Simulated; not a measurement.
An input meant for the cluster Cu3H4 (charge 0, doublet).

```yaml
crystal:
  periodic: [false, false, false]
  atoms:
    - {symbol: Cu, position_ang: [1.469990, -0.193945, 0.412978]}
    - {symbol: Cu, position_ang: [-0.041549, 1.534876, 0.481395]}
    - {symbol: Cu, position_ang: [-0.821090, -0.548856, -0.447564]}
    - {symbol: H, position_ang: [0.623102, -1.402780, -0.254754]}
    - {symbol: H, position_ang: [-1.319285, -1.888343, -1.031776]}
    - {symbol: H, position_ang: [-1.454678, 1.085853, -0.126923]}
    - {symbol: H, position_ang: [1.543520, 1.413195, 0.966644]}
basis:
  gaussian: {orbitals: def2-mTZVPP, nuclear_model: gaussian}
magnetization: {spin_polarized: true, initial_magnetization: 7}
hamiltonian: {xc: {name: r2SCAN50}}
scf: {omitted_lower_state_checks: [starts]}
```

```sh
$ dft run in.yaml --threads 4 --pin off --events-out ev --progress --plain --max-ram 3916MiB
```

It prints (some lines left out):

```
Functional definition: r2SCAN50
1289 factors; integrals over basis functions are off by at most 5.5e-4 eV
mean field evaluation 1: about -133958.1353 eV, gradient 2.2e1 eV
mean field evaluation 2: about -133954.5102 eV, gradient 6.2e1 eV
mean field evaluation 4: about -133961.4664 eV, gradient 4.6e0 eV
mean field evaluation 8: about -133962.7457 eV, gradient 1.4e0 eV
mean field evaluation 16: about -133963.6933 eV, gradient 8.7e-1 eV
mean field evaluation 32: about -133964.2655 eV, gradient 2.6e-1 eV
mean field -133964.27495669 eV, -4923.0963004114 hartree, gradient 5.4e-6 eV, S^2 15.781720; 0 other end points of the search recorded, 0 dependent functions left out
reference -133964.27497196 eV, -4923.0963009726 hartree; 49, 42 occupied and 70, 77 virtual orbitals, 1289 factors
Total energy: -133964.27497196 eV, -4923.0963009726 hartree
Checks for a lower state left out: starts
```

In this input the spin is set far too high (7 unpaired electrons typed, 1 in the doublet as meant). Self-consistency was reached. The result belongs to that input, not to the species as meant.

Timing: the calculation behind this (7 atoms in its input) needed 52 s on 4 threads of Arm Neoverse V1. The host was shared, so the time is rough. The program was a development build.
